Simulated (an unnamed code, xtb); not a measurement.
One start relaxed at several levels (xtb for GFN2-xTB, else the unnamed code in def2-TZVPD; the unnamed code runs restricted): C2H4FSi (charge -1), drawn as C=C[SiH-]F.

```xyz
8

C      0.5106    -0.3778    -0.0402
Si    -0.1946     1.1574    -0.7790
F      0.6536     1.9797    -1.9821
C     -0.1379    -1.0432     0.9084
H      1.4696    -0.7358    -0.3912
H     -1.4962     1.6646    -0.3193
H     -1.0985    -0.7026     1.2743
H      0.2932    -1.9422     1.3292
```
Charge -1, spin multiplicity 1.

Bonds are judged by distance (1.2 times the sum of covalent radii, 1.32 for bridging hydrogen, 1.5 where pieces are held stiffly; atoms across a flat four-ring of two O, N, S or halogen bridges, and doubly bridged s-block atoms, are not joined).

```csv
level,first stationary point,lowering from it (kcal/mol),final structure,point group,C–C bonds (Å),C–Si bonds (Å),F–Si bonds (Å),lowest mode (cm⁻¹),"rough cost (core-s, shared machine)"
GFN2-xTB,minimum,0.0,same bonds,C1,1.336,1.861,1.722,116,-
B3LYP (VWN5)-D3(BJ),minimum,0.0,same bonds,C1,1.341,1.924,1.704,77,400
```

The run left the plane of its flat start without a push: numerical noise or an electronic solution of lower symmetry broke it.
B3LYP (VWN5)-D3(BJ): Another start of this set ends 2.69 kcal/mol lower at this level (C/C=[Si-]\F; Cs).
